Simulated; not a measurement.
Exchange energies: the exact (Fock) value of the Kohn-Sham orbitals and density-functional approximations, as 100 (|E| - |E exact|)/|E exact|, negative where the magnitude is too small. Species: Sb [Kr] 4d10 5s2 5p3; Ir76+ 1s1. Calculated with a radial shooting solver on a logarithmic mesh with Libxc functionals: non-relativistic Kohn-Sham, r2SCAN, spin-polarised, spherical densities, point nucleus; meta-GGA in the generalised Kohn-Sham scheme. Every spin shell is full or empty, so the densities are truly spherical. Functionals are evaluated on that one density, not self-consistently.

| functional | Sb | Ir76+ |
|---|---|---|
| exact (hartree) | -163.795 | -24.0606 |
| LDA | -4.84 | -14.23 |
| B88 | 0.00 | -0.88 |
| PBEsol | -2.27 | -6.34 |
| revPBE | -0.31 | -0.63 |
| RPBE | -0.26 | -0.42 |
| OPTX | +1.23 | -0.61 |
| WC | -0.88 | -4.04 |
| AM05 | -4.51 | -11.02 |
| EV93 | -0.33 | +3.69 |
| APBE | +0.28 | -0.56 |
| TPSS | -0.31 | 0.00 |
| r2SCAN | -0.11 | 0.00 |
| MS2 | -0.60 | 0.00 |
| TASK | -2.24 | 0.00 |
| MVS | +0.07 | 0.00 |

Cost: of two timed runs behind this, the shorter took 0.05 s of wall time and the longer 0.22 s, on one thread (processor not recorded).
